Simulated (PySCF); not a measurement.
B(H)3(CO) (CH₃BO), SMILES B.[C-]#[O+] (of its parts, which are bonded in the computed structure), neutral, multiplicity 1. Coordinates come from a PBE0-D3(BJ)/def2-TZVP optimisation. The isomer is the one that the SMILES or the coordinates give; other isomers of the formula were not compared.

Calculation: PySCF with PBE0-D3(BJ)/def2-TZVP.

Harmonic wavenumbers (cm⁻¹): 299, 299, 782, 811, 811, 1083, 1101, 1101, 2245, 2467, 2549, 2549. Rotational constants (GHz): 122.0, 8.910, 8.910; symmetry number 3.

Question: Work out the zero-point energy and the ideal-gas rigid-rotor harmonic-oscillator thermochemistry at 298.15 K and 1 atm.

Answer: ZPE = ½ Σ hcν = ½ × 16100 cm⁻¹ = 23.02 kcal/mol. H − E(el) = 26.11 kcal/mol. Entropy in cal/(mol K): translation 37.12, rotation 18.85, vibration 3.65, total 59.63. G − E(el) = 8.33 kcal/mol. Cp = 14.11 cal/(mol K).
